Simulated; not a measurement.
`O[Si](O)(O)CF`. The species carries charge 0 and has multiplicity 1. The geometry is a stationary point of PBE0-D4/def2-TZVP. It is one conformer, not always the lowest.

```xyz
11

O     0.937   -0.903    1.189
Si    0.415   -0.171   -0.177
O     0.190   -1.328   -1.312
O     1.454    0.914   -0.810
C    -1.119    0.832    0.251
F    -1.798    0.222    1.315
H     0.451   -0.701    1.991
H     0.029   -2.215   -0.986
H     2.106    0.589   -1.432
H    -0.850    1.847    0.563
H    -1.813    0.914   -0.591
```

What is the dipole moment at B3LYP/def2-TZVPP? (An estimate is asked.)

Computed: 0.59 D, with components (0.22, -0.40, -0.38) D in this frame, pointing from negative to positive charge.

And with PBE, r2SCAN, ωB97M-V? (Estimate.)

The program gave: PBE 0.57 D, r2SCAN 0.60 D, ωB97M-V 0.60 D.

Give the Mulliken charges with B3LYP, r2SCAN, PBE in def2-TZVPP. (Best estimate.)

Computed: 
```tsv
atom	B3LYP	r2SCAN	PBE
O1	-0.40	-0.42	-0.35
Si2	0.73	0.75	0.58
O3	-0.40	-0.42	-0.36
O4	-0.40	-0.42	-0.36
C5	-0.07	-0.01	-0.08
F6	-0.27	-0.26	-0.23
H7	0.20	0.22	0.20
H8	0.20	0.21	0.20
H9	0.20	0.21	0.20
H10	0.10	0.07	0.10
H11	0.10	0.07	0.09
```

B3LYP here is the variant with VWN-RPA as its local correlation; programs differ in this.

Wall times of runs on this molecule (11 atoms): PBE0-D4/def2-TZVPP single point, 3.4 s; wB97M-V/def2-TZVPP single point, 13 s; PBE0-D4/def2-TZVP relaxation, 55 s. They ran on 4 threads of Arm Neoverse V1. The hosts were shared with other jobs. The program was a development build.
